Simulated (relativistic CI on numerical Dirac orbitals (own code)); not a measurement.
# Crystal-field levels of Md³⁺, 5f12

Calculated by Dirac-Coulomb-Breit CI, separate exchange-only KLI orbitals for each configuration, model QED (radiative potential, 1s self-energy scaled to tabulated hydrogen-like ionisation energies), valence Slater integrals scaled by 0.75, one configuration in a parametric crystal field (own radial code).

Field parameters in Wybourne normalisation; cubic f-shell fields have B⁴₄ = √(5/14) B⁴₀ and B⁶₄ = −√(7/2) B⁶₀. The field is a parameter set, without covalency.

S and J are read from ⟨S²⟩ = S(S + 1) and ⟨J²⟩ = J(J + 1) of each level; they are not fictitious spins.

D3h, B20 = 2720, B40 = -1880, B60 = -120, B66 = -680 cm⁻¹, the lowest 10 levels:

| E (cm⁻¹) | Degeneracy | S | J |
| --- | --- | --- | --- |
| 0.0 | 1 | 0.98 | 5.99 |
| 80.4 | 2 | 0.98 | 5.99 |
| 299 | 2 | 0.98 | 5.98 |
| 541 | 1 | 0.97 | 5.97 |
| 706 | 1 | 0.97 | 5.95 |
| 985 | 2 | 0.97 | 5.93 |
| 1403 | 2 | 0.98 | 6.00 |
| 1542 | 1 | 0.98 | 6.00 |
| 1543 | 1 | 0.98 | 6.00 |
| 3811 | 1 | 0.73 | 4.01 |

Oh, B40 = -3100, B60 = -850 cm⁻¹, the lowest 16 levels:

```csv
E (cm⁻¹),Degeneracy,Irrep,S,J
0.0,2,E,0.98,5.99
39.0,3,T2,0.98,6.00
680,1,A2,0.98,6.00
700,1,A1,0.96,5.84
737,3,T1,0.97,5.92
743,3,T2,0.98,5.99
3363,2,E,0.73,4.01
3540,3,T1,0.75,4.11
3757,1,A1,0.76,4.22
4197,3,T2,0.76,4.01
12938,3,T2,0.63,2.04
13655,2,E,0.66,2.28
15287,3,T1,1.00,4.99
15702,3,T2,1.00,4.98
15998,3,T1,1.00,4.97
16007,2,E,0.97,4.85
```

D3d, B20 = 4810, B40 = -1660, B43 = 3040, B60 = -730, B63 = 1660, B66 = 1940 cm⁻¹, the lowest 16 levels:

```csv
E (cm⁻¹),Degeneracy,Irrep,S,J
0.0,1,A1,0.97,5.91
224,2,E,0.97,5.91
800,2,E,0.97,5.93
1189,1,A2,0.97,5.95
1841,1,A1,0.96,5.88
2110,2,E,0.97,5.89
2655,2,E,0.98,5.98
3097,1,A2,0.97,5.88
3101,1,A1,0.97,5.88
4378,2,E,0.74,4.16
4725,1,A1,0.74,4.10
5084,2,E,0.74,4.09
5377,2,E,0.77,4.10
5579,1,A1,0.77,4.31
5648,1,A2,0.78,4.23
13414,2,E,0.65,2.30
```

The next free-ion level lies 3158 cm⁻¹ above the lowest; the field splits the ground level into components whose J stays near 6 as long as their spread is small against that gap.

Levels of this model without a field, named by their leading LS term (the scale mimics covalency, so terms lie below those of the real free ion): 3H_6 0, 3F_4 3158, 1D_2 12779, 3H_5 15206, 3F_4 18671, 3F_3 19548, 3P_0 28510, 3P_2 28835 cm⁻¹.
